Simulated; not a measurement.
Reactions of CH4ClFOSn, SMILES `C[O][SnH]([F])[Cl]`.

Computed with an electronic-structure code on PBE0-D4/def2-TZVP structures; ΔE is electronic, products minus reactants. CCSD(T)/CBS adds triple-zeta CCSD(T) − MP2 to the extrapolated MP2 energy (def2 sets, frozen cores). This one scheme is used for every species. Elements past krypton have def2 core potentials. For Sn outer-core shells are correlated without core-valence functions, which leaves a few kJ/mol of doubt a bond. One conformer a species, not always the lowest.

Question: Order these by ΔE at CCSD(T)/CBS, lowest first. (Estimate.)
A. `C[O][SnH]([F])[Cl]` + HCl → `[F][SnH]([Cl])[Cl]` + CH₃OH
B. `C[O][SnH]([F])[Cl]` + HCl → `C[O][SnH]([Cl])[Cl]` + H–F
C. `C[O][SnH]([F])[Cl]` + NH₃ → `[NH2][SnH]([F])[Cl]` + CH₃OH
D. `C[O][SnH]([F])[Cl]` + `CCNC` → `CC[N](C)[SnH]([F])[Cl]` + CH₃OH
E. `C[O][SnH]([F])[Cl]` + `C[CH2][Al]([CH3])[OH]` → `C[CH2][SnH]([F])[Cl]` + `C[O][Al]([CH3])[OH]`
F. `C[O][SnH]([F])[Cl]` + `NC1=C(O)C1` → `C[O][SnH]([OH])[Cl]` + `NC1=C(F)C1`

Answer: E (-28.6 kcal/mol), A (-13.1 kcal/mol), B (-8.9 kcal/mol), D (+3.4 kcal/mol), C (+5.4 kcal/mol), F (+13.3 kcal/mol).

Largest T1 diagnostic: 0.014, for `C[O][SnH]([F])[Cl]`.

Wall-clock times of runs on species here: PBE0-D4/def2-TZVP vibrational analysis (14 runs), 1.2 s to 3.5 min each. They ran on 2 to 4 threads of various AMD EPYC and Arm Neoverse processors (where recorded), plus one NVIDIA H100 GPU for one of the runs. Some shared hosts and GPUs; development build.
